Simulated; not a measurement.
Cm IV, configuration [Hg] 5f7 6p5 7s1 (not the ground configuration).

All-electron calculation, Dirac Kohn-Sham, PBEsol, spin-unpolarised, spherical densities, finite nucleus; open shells fill j = l - 1/2 first; Fermi nuclear charge, rms radius 5.8153 fm. Program: a radial shooting solver on a logarithmic mesh with Libxc functionals.

Energy parts (eV):
part                       energy
total                  -852524.89
kinetic                1067876.04
electron-nucleus      -2219768.31
Hartree                 313237.04
exchange-correlation    -13869.65

Orbitals (lengths in bohr, moments of r in powers of bohr; r(max) is where P^2 peaks; r(90%) holds 90 % of the orbital's charge):
1s1/2: occ. 2; eigenvalue (eV) -128349.7; <r> 0.01281; r(max) 0.007514; <r^2> 0.0002320; r(90%) 0.0238; small-component weight 1.41e-01
2s1/2: occ. 2; eigenvalue (eV) -24393.22; <r> 0.05292; r(max) 0.04548; <r^2> 0.003392; r(90%) 0.0840; small-component weight 3.34e-02
2p1/2: occ. 2; eigenvalue (eV) -23590.01; <r> 0.04255; r(max) 0.03202; <r^2> 0.002310; r(90%) 0.0724; small-component weight 3.37e-02
2p3/2: occ. 4; eigenvalue (eV) -18853.37; <r> 0.05334; r(max) 0.04148; <r^2> 0.003469; r(90%) 0.0868; small-component weight 2.79e-02
3s1/2: occ. 2; eigenvalue (eV) -6264.737; <r> 0.1380; r(max) 0.1286; <r^2> 0.02197; r(90%) 0.204; small-component weight 1.16e-02
3p1/2: occ. 2; eigenvalue (eV) -5891.270; <r> 0.1292; r(max) 0.1187; <r^2> 0.01962; r(90%) 0.196; small-component weight 1.15e-02
3p3/2: occ. 4; eigenvalue (eV) -4787.814; <r> 0.1486; r(max) 0.1374; <r^2> 0.02569; r(90%) 0.223; small-component weight 9.84e-03
3d3/2: occ. 4; eigenvalue (eV) -4192.921; <r> 0.1278; r(max) 0.1052; <r^2> 0.01916; r(90%) 0.199; small-component weight 9.74e-03
3d5/2: occ. 6; eigenvalue (eV) -3974.483; <r> 0.1334; r(max) 0.1102; <r^2> 0.02076; r(90%) 0.206; small-component weight 9.33e-03
4s1/2: occ. 2; eigenvalue (eV) -1658.185; <r> 0.2988; r(max) 0.2856; <r^2> 0.1010; r(90%) 0.428; small-component weight 4.26e-03
4p1/2: occ. 2; eigenvalue (eV) -1486.273; <r> 0.2962; r(max) 0.2810; <r^2> 0.1000; r(90%) 0.430; small-component weight 4.17e-03
4p3/2: occ. 4; eigenvalue (eV) -1192.319; <r> 0.3338; r(max) 0.3168; <r^2> 0.1266; r(90%) 0.482; small-component weight 3.52e-03
4d3/2: occ. 4; eigenvalue (eV) -918.0953; <r> 0.3287; r(max) 0.3038; <r^2> 0.1245; r(90%) 0.487; small-component weight 3.30e-03
4d5/2: occ. 6; eigenvalue (eV) -864.8152; <r> 0.3398; r(max) 0.3139; <r^2> 0.1328; r(90%) 0.502; small-component weight 3.15e-03
4f5/2: occ. 6; eigenvalue (eV) -503.6100; <r> 0.3250; r(max) 0.2642; <r^2> 0.1232; r(90%) 0.501; small-component weight 2.81e-03
4f7/2: occ. 8; eigenvalue (eV) -489.2238; <r> 0.3304; r(max) 0.2685; <r^2> 0.1272; r(90%) 0.509; small-component weight 2.75e-03
5s1/2: occ. 2; eigenvalue (eV) -399.1304; <r> 0.6142; r(max) 0.5865; <r^2> 0.4219; r(90%) 0.866; small-component weight 1.43e-03
5p1/2: occ. 2; eigenvalue (eV) -329.9045; <r> 0.6352; r(max) 0.6005; <r^2> 0.4533; r(90%) 0.903; small-component weight 1.33e-03
5p3/2: occ. 4; eigenvalue (eV) -256.5890; <r> 0.7151; r(max) 0.6732; <r^2> 0.5741; r(90%) 1.02; small-component weight 1.10e-03
5d3/2: occ. 4; eigenvalue (eV) -154.7366; <r> 0.7900; r(max) 0.7193; <r^2> 0.7087; r(90%) 1.15; small-component weight 8.93e-04
5d5/2: occ. 6; eigenvalue (eV) -143.7950; <r> 0.8177; r(max) 0.7427; <r^2> 0.7592; r(90%) 1.19; small-component weight 8.41e-04
6s1/2: occ. 2; eigenvalue (eV) -83.3819; <r> 1.338; r(max) 1.233; <r^2> 1.995; r(90%) 1.89; small-component weight 3.57e-04
6p1/2: occ. 2; eigenvalue (eV) -62.5319; <r> 1.475; r(max) 1.334; <r^2> 2.438; r(90%) 2.11; small-component weight 2.92e-04
6p3/2: occ. 3; eigenvalue (eV) -49.9748; <r> 1.695; r(max) 1.525; <r^2> 3.216; r(90%) 2.43; small-component weight 2.22e-04
5f5/2: occ. 6; eigenvalue (eV) -35.0617; <r> 1.172; r(max) 0.9101; <r^2> 1.649; r(90%) 1.85; small-component weight 4.33e-04
5f7/2: occ. 1; eigenvalue (eV) -33.6146; <r> 1.201; r(max) 0.9279; <r^2> 1.735; r(90%) 1.90; small-component weight 4.15e-04
7s1/2: occ. 1; eigenvalue (eV) -24.9144; <r> 3.021; r(max) 2.802; <r^2> 10.12; r(90%) 4.25; small-component weight 7.73e-05

The highest occupied level is 7s1/2 at -24.914 eV. The density falls to 0.001 e/bohr^3 at r = 4.07 bohr. Summed over all electrons, <r^2> = 56.07 bohr^2, which gives a Langevin (diamagnetic) susceptibility term of -44.4 x 10^-6 cm^3/mol. The electron density at the nucleus is 8.659e+06 e/bohr^3.

Time and hardware: the calculation behind this took 0.26 s of wall time on one thread (processor not recorded).
